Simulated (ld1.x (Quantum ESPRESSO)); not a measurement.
**PBE TM dataset for silver, scalar-relativistic all-electron reference.**

- Element: silver
- Generator: ld1.x (Quantum ESPRESSO) 7.5
- Type: norm-conserving Troullier–Martins (Kleinman–Bylander form)
- Functional: PBE
- Relativity: scalar-relativistic
- Frozen core: [Ar] 3d10 4s2
- Valence charge: 17
- Reference configuration: 4p6 4d10 5s0.5 5p0 (charge +0.5)
- Partial waves: 4p (bound): rc 1.55 bohr; 4d (bound): rc 0.35 bohr; 4f channel at -0.15 Ry: rc 2.20 bohr; 5s (bound): rc 2.05 bohr
- Local potential: the s channel
- Core correction: Bessel-smoothed model core, default radius (core density twice the valence density)

All-electron outer shells of the reference configuration (PBE, scalar-relativistic, ld1.x):

```json
{"shell": "4s", "level (eV)": "-98.98", "outermost node (bohr)": "0.44", "outermost maximum (bohr)": "0.82"}
{"shell": "4p", "level (eV)": "-62.51", "outermost node (bohr)": "0.44", "outermost maximum (bohr)": "0.88"}
{"shell": "4d", "level (eV)": "-11.37", "outermost node (bohr)": "0.43", "outermost maximum (bohr)": "1.04"}
{"shell": "5s", "level (eV)": "-7.71", "outermost node (bohr)": "1.11", "outermost maximum (bohr)": "2.43"}
{"shell": "5p", "level (eV)": "-3.34", "outermost node (bohr)": "1.25", "outermost maximum (bohr)": "3.36"}
```

(1) Does this generation succeed?

Results:

(1) No. ld1.x (Quantum ESPRESSO) 7.5 stopped with "run_pseudo: Errors in PS-KS equation": the pseudo-atom solver did not find the valence states with the expected number of nodes, which is the usual sign of a ghost state. The 4d radius of 0.35 bohr lies inside the outermost node of the all-electron wave at 0.43 bohr. Before that it printed "Warning: n=3, l=2 expected 0 nodes, found 1".

Run time: the calculation behind this lasted 0.72 s of wall time on one thread (processor not recorded).
